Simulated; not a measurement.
`N=[CH][AlH][F]` + `F/C(=C/Cl)C[SiH3]` → `N=[CH][AlH][CH2][SiH3]` + `FC(F)=CCl`  (formal exchange of groups at the Al–F bond)

Computed with an electronic-structure code on PBE0-D4/def2-TZVP structures; ΔE is electronic, products minus reactants. CBS: MP2 limit from def2 TZ/QZ plus the TZ coupled-cluster correction, frozen cores. One conformer a species, not always the lowest.

```
                 species  CCSD(T)/CBS(def2) energy (Eh)
        `N=[CH][AlH][F]`                     -436.40408
     `F/C(=C/Cl)C[SiH3]`                     -966.38419
`N=[CH][AlH][CH2][SiH3]`                     -666.68108
             `FC(F)=CCl`                     -736.01906
```

(1) Work out ΔE.

Largest T1 diagnostic among the species: 0.013.

Answers

(1) ΔE = (-666.68108) + (-736.01906) − (-436.40408) − (-966.38419) = 0.08813 Eh = +2.40 eV.

The D4 term adds +0.05 eV with B3LYP and +0.03 eV with PBE0; it sums over pairs of atoms, weighted by their polarisabilities, and B3LYP, whose exchange is more repulsive, gets the larger term. From PBE to PBE0 (25 % exact exchange), in def2-TZVPP and without D4, ΔE moves by +0.04 eV.

B3LYP here is the variant with VWN-RPA as its local correlation; programs differ in this.

Wall times of runs on species here: PBE0-D4/def2-TZVP vibrational analysis (2 runs), 53 s to 2.8 min each. They ran on 2 to 4 threads of Intel Xeon Platinum 8488C or Intel Xeon at 2.5 GHz. Shared hosts; development build.
